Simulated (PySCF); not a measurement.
**Small edits and their spectra**

Starting compound: SMILES COC1=CO[SiH2][SiH2]1, C₃H₈O₂Si₂.

1H NMR (400 MHz, computed): δ 6.39 (s, 1H), 5.29 (m, 2H), 4.43 (m, 2H), 3.64 (s, 3H). 13C{1H} NMR (computed): δ 152.2 (C), 141.8 (CH), 57.9 (CH3).

PySCF calculation with GIAO PBE0/pcSseg-1 shieldings and structure optimised with GFN2-xTB; relativity neglected, fast rotation and ring inversion assumed for equivalent nuclei, no solvent, one computed conformer.

Chemical shifts δ = σref − σ; TMS for 1H (σref 31.72) and 13C (σref 186.93), all at this level. Where no couplings were computed, multiplicities follow the n + 1 count of equivalent neighbours, and m marks all less simple cases (inequivalent or close neighbours, rings, F or P nearby). Shifts are as computed. Against solution values, carbons near 30 ppm lie about +3 ppm off and those near 130 ppm about +5 ppm. Of 1309 compounds with measured shifts, 239 miss one by over three times the rms of a fit or turn the order of signals round; such compounds aren't used in these exercises.

Q: What are the spectra after this edit: H on C replaced by CH3, giving `COC1=C(C)O[SiH2][SiH2]1`?

A: 1H NMR (400 MHz, computed): δ 5.31 (m, 2H), 4.67 (m, 2H), 3.95 (s, 3H), 1.94 (s, 3H). 13C{1H} NMR (computed): δ 162.3 (C), 141.8 (C), 62.1 (CH3), 17.3 (CH3).

Q: What are the spectra after this edit: H on Si replaced by isopropenyl, giving `C=C(C)[Si@H]1[SiH2]OC=C1OC`?

A: 1H NMR (400 MHz, computed): δ 6.44 (s, 1H), 6.14 (br s, 1H), 5.78 (br s, 1H), 5.35 (m, 1H), 5.20 (m, 1H), 5.05 (m, 1H), 3.62 (s, 3H), 2.11 (s, 3H). 13C{1H} NMR (computed): δ 155.0 (C), 150.2 (C), 141.9 (CH), 136.3 (CH2), 57.7 (CH3), 27.2 (CH3).

Time and hardware: 3 timed runs behind this (PBE0/pcSseg-1 NMR shielding; inputs of 15 to 22 atoms) needed 58 s to 2 min of wall time each, on one thread of Arm Neoverse N1. The hosts were shared, so the times are rough.
